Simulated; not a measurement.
Program: an electronic-structure code.

Input:

```yaml
crystal:
  periodic: [false, false, false]
  atoms:
    - { symbol: Ge, position_ang: [-0.162164, 0.156097, -0.178441] }
    - { symbol: F, position_ang: [-0.266804, -0.107236, 1.579402] }
    - { symbol: H, position_ang: [1.296796, -0.133135, -0.581356] }
    - { symbol: H, position_ang: [-0.717355, 1.579718, -0.393119] }
    - { symbol: Cl, position_ang: [-1.495831, -1.272718, -1.083666] }
    - { symbol: Cl, position_ang: [1.642038, -2.515528, 1.663495] }
    - { symbol: H, position_ang: [0.797419, -1.557397, 1.961586] }
magnetization:
  spin_polarized: true
  initial_magnetization: 1
basis:
  gaussian: { orbitals: def2-SVP }
hamiltonian:
  xc: pbe
  dispersion: d4
neb:
  order_check: false
  images: 9
  f_tol: 0.03
  max_iterations: 8
  optimiser: fire
  climbing: immediate
  final_atoms:
    - { symbol: Ge, position_ang: [-0.14317027, -0.50287321, -0.25680281] }
    - { symbol: F, position_ang: [1.11414806, 0.32882177, 2.17701236] }
    - { symbol: H, position_ang: [1.24636718, 0.01053969, -0.67097641] }
    - { symbol: H, position_ang: [-1.12915435, 0.45402589, 0.43403895] }
    - { symbol: Cl, position_ang: [-1.11372097, -1.2892166, -2.03020948] }
    - { symbol: Cl, position_ang: [0.14889964, -2.24577647, 1.07008584] }
    - { symbol: H, position_ang: [0.9707297, -0.60572007, 2.24475256] }
  initial_path:
    images:
      - { positions_ang: [[-0.162164, 0.156097, -0.178441], [-0.266804, -0.107236, 1.579402], [1.296796, -0.133135, -0.581356], [-0.717355, 1.579718, -0.393119], [-1.495831, -1.272718, -1.083666], [1.642038, -2.515528, 1.663495], [0.797419, -1.557397, 1.961586]] }
      - { positions_ang: [[-0.12744029, 0.12826729, -0.13901907], [-0.2102208, -0.09568548, 1.6730368], [1.33173593, -0.10629776, -0.56542109], [-0.71209554, 1.52657885, -0.4052406], [-1.41193902, -1.36726924, -1.02218055], [1.49386892, -2.45807425, 1.478424], [0.73018981, -1.47771842, 1.94830151]] }
      - { positions_ang: [[-0.09271658, 0.10043759, -0.09959714], [-0.1536376, -0.08413495, 1.76667161], [1.36667586, -0.07946052, -0.54948618], [-0.70683608, 1.4734397, -0.41736221], [-1.32804705, -1.46182048, -0.9606951], [1.34569983, -2.40062049, 1.29335301], [0.66296062, -1.39803984, 1.93501701]] }
      - { positions_ang: [[-0.05799287, 0.07260788, -0.06017521], [-0.0970544, -0.07258443, 1.86030641], [1.40161579, -0.05262329, -0.53355127], [-0.70157662, 1.42030054, -0.42948381], [-1.24415507, -1.55637171, -0.89920965], [1.19753075, -2.34316674, 1.10828201], [0.59573143, -1.31836126, 1.92173252]] }
      - { positions_ang: [[-0.02326917, 0.04477818, -0.02075328], [-0.04047119, -0.06103391, 1.95394122], [1.43655572, -0.02578605, -0.51761636], [-0.69631716, 1.36716139, -0.44160541], [-1.1602631, -1.65092295, -0.8377242], [1.04936166, -2.28571299, 0.92321102], [0.52850224, -1.23868268, 1.90844802]] }
      - { positions_ang: [[0.01145454, 0.01694847, 0.01866865], [0.01611201, -0.04948339, 2.04757602], [1.47149565, 0.00105119, -0.50168146], [-0.6910577, 1.31402224, -0.45372701], [-1.07637112, -1.74547419, -0.77623876], [0.90119258, -2.22825923, 0.73814002], [0.46127304, -1.15900409, 1.89516353]] }
      - { positions_ang: [[-0.01947042, -0.08701587, -0.03642564], [0.23571922, 0.02617764, 2.07346329], [1.42646996, 0.00294889, -0.53554045], [-0.77867703, 1.14202297, -0.27617382], [-1.08384109, -1.65422267, -1.0270329], [0.75073399, -2.23176268, 0.80452918], [0.56316438, -1.04834729, 1.96508133]] }
      - { positions_ang: [[-0.05039538, -0.1909802, -0.09151993], [0.45532643, 0.10183868, 2.09935056], [1.38144426, 0.00484659, -0.56939944], [-0.86629636, 0.9700237, -0.09862063], [-1.09131106, -1.56297115, -1.27782705], [0.6002754, -2.23526613, 0.87091835], [0.66505571, -0.93769048, 2.03499914]] }
      - { positions_ang: [[-0.08132034, -0.29494454, -0.14661422], [0.67493364, 0.17749971, 2.12523782], [1.33641857, 0.00674429, -0.60325843], [-0.95391569, 0.79802443, 0.07893256], [-1.09878103, -1.47171963, -1.52862119], [0.44981682, -2.23876958, 0.93730751], [0.76694704, -0.82703368, 2.10491694]] }
      - { positions_ang: [[-0.1122453, -0.39890888, -0.20170851], [0.89454085, 0.25316074, 2.15112509], [1.29139287, 0.00864199, -0.63711742], [-1.04153502, 0.62602516, 0.25648575], [-1.106251, -1.38046811, -1.77941534], [0.29935823, -2.24227302, 1.00369668], [0.86883837, -0.71637687, 2.17483475]] }
      - { positions_ang: [[-0.14317027, -0.50287321, -0.25680281], [1.11414806, 0.32882177, 2.17701236], [1.24636718, 0.01053969, -0.67097641], [-1.12915435, 0.45402589, 0.43403895], [-1.11372097, -1.2892166, -2.03020948], [0.14889964, -2.24577647, 1.07008584], [0.9707297, -0.60572007, 2.24475256]] }
```

Run as:

```bash
$ dft run input.yaml --threads 2 --pin off --max-ram 3072MiB --backend cpu --events-out ev --progress --plain --runs-dir out
```

Task: Does this input run?

Result: The input was rejected before any iteration.

```
Error: a molecule whose nuclei and cores have a total charge of 78 cannot have a net charge of 0 together with 1 unpaired electrons
```

Run time: the PBE-D4/def2-SVP path search behind this (7 atoms in its input) lasted 0.04 s of wall time on 2 threads of Arm Neoverse V1. The host was shared with other jobs. The program was a development build.
